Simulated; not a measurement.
```yaml
crystal:
  periodic: [false, false, false]
  atoms:
    - {symbol: C, position_ang: [1.831873, -0.742653, 1.604228]}
    - {symbol: Se, position_ang: [1.749268, -1.055179, -0.231654]}
    - {symbol: Hf, position_ang: [0.338279, 1.446932, -0.807330]}
    - {symbol: Cl, position_ang: [-0.008095, 1.240653, -3.295106]}
    - {symbol: Cl, position_ang: [1.681626, 3.152588, 0.027430]}
    - {symbol: Se, position_ang: [-1.856139, 0.872750, 0.284584]}
    - {symbol: C, position_ang: [-1.934003, -0.450381, -0.560707]}
    - {symbol: H, position_ang: [0.546640, -0.646077, 1.812519]}
    - {symbol: H, position_ang: [1.903554, -1.640943, 1.662018]}
    - {symbol: H, position_ang: [2.384189, 0.014561, 1.710013]}
    - {symbol: H, position_ang: [-2.590403, -0.431672, -1.423485]}
    - {symbol: H, position_ang: [-3.266200, -0.805192, 0.217854]}
    - {symbol: H, position_ang: [-1.323640, -1.261017, -0.881170]}
basis:
  gaussian: {orbitals: x2c-TZVPPall}
magnetization: {spin_polarized: true, initial_magnetization: 0}
hamiltonian: {xc: {name: RPBE}, dispersion: d3bj}
accuracy: high
output: {forces: true}
```

```sh
$ dft run in.yaml --threads 4 --pin off --events-out ev --progress --plain --max-ram 66560MiB --backend cuda --devices 0, --max-vram 37GiB
```

Shortened log:

```
Functional definition: RPBE
  name "RPBE"
  cite "Hammer, Hansen & Nørskov, Phys. Rev. B 59, 7413 (1999) doi:10.1103/PhysRevB.59.7413"
  cite "Perdew, Burke & Ernzerhof, Phys. Rev. Lett. 77, 3865 (1996) doi:10.1103/PhysRevLett.77.3865"
  parameter kappa = 0.804
  parameter beta = 0.06672455060314922
  exchange = rpbe_x(kappa = kappa, mu = beta*pi^2/3)
  correlation = pbe_c(beta = beta)
7008 factors; integrals over basis functions are off by at most 1.6e-7 eV
mean field evaluation 1: about -569881.4279 eV, gradient 7.1e1 eV
mean field evaluation 2: about -569640.8956 eV, gradient 2.2e2 eV
mean field evaluation 4: about -569883.5700 eV, gradient 6.6e1 eV
mean field evaluation 8: about -569902.6709 eV, gradient 1.1e0 eV
mean field evaluation 16: about -569902.6711 eV, gradient 3.2e-3 eV
mean field -569902.67112875 eV, -20943.5368700767 hartree, gradient 8.4e-8 eV, S^2 0.000000; 1 other end points of the search recorded, 0 dependent functions left out
the calculation of the forces begins
reference -569902.67113503 eV, -20943.5368703075 hartree; 96, 96 occupied and 327, 327 virtual orbitals, 7008 factors
Total energy: -569906.07203642 eV, -20943.6618511283 hartree
Relativity: scalar
Atom 0 at     1.831873    -0.742653     1.604228 Å, force   -10.414625     4.468349    -1.234972 eV/Å
Atom 1 at     1.749268    -1.055179    -0.231654 Å, force    -1.389097     2.391541    -4.793367 eV/Å
Atom 2 at     0.338279     1.446932    -0.807330 Å, force     1.513553    -2.328688    -1.910189 eV/Å
Atom 3 at    -0.008095     1.240653    -3.295106 Å, force     0.208320     0.253472     2.099197 eV/Å
Atom 4 at     1.681626     3.152588     0.027430 Å, force    -0.267467    -0.056763     0.055341 eV/Å
Atom 5 at    -1.856139     0.872750     0.284584 Å, force     2.745419    13.405693     7.979512 eV/Å
Atom 6 at    -1.934003    -0.450381    -0.560707 Å, force    -6.416656   -12.163385    -6.506680 eV/Å
Atom 7 at     0.546640    -0.646077     1.812519 Å, force     3.590546     0.516025     0.292785 eV/Å
Atom 8 at     1.903554    -1.640943     1.662018 Å, force     2.405148   -10.587903     3.320304 eV/Å
Atom 9 at     2.384189     0.014561     1.710013 Å, force     4.513410     5.451564     2.088806 eV/Å
Atom 10 at    -2.590403    -0.431672    -1.423485 Å, force    -0.256240     0.622516    -0.834254 eV/Å
Atom 11 at    -3.266200    -0.805192     0.217854 Å, force     2.419975    -1.083739    -1.591611 eV/Å
Atom 12 at    -1.323640    -1.261017    -0.881170 Å, force     1.347714    -0.888683     1.035128 eV/Å
Dipole moment:    -0.337407    -0.013547     0.382630 e Å
```

Hardware: 4 threads of an AMD EPYC 7R13 on a shared host and a share of an NVIDIA H100 80 GB. Wall time 15 s, peak host memory 1.8 GiB.
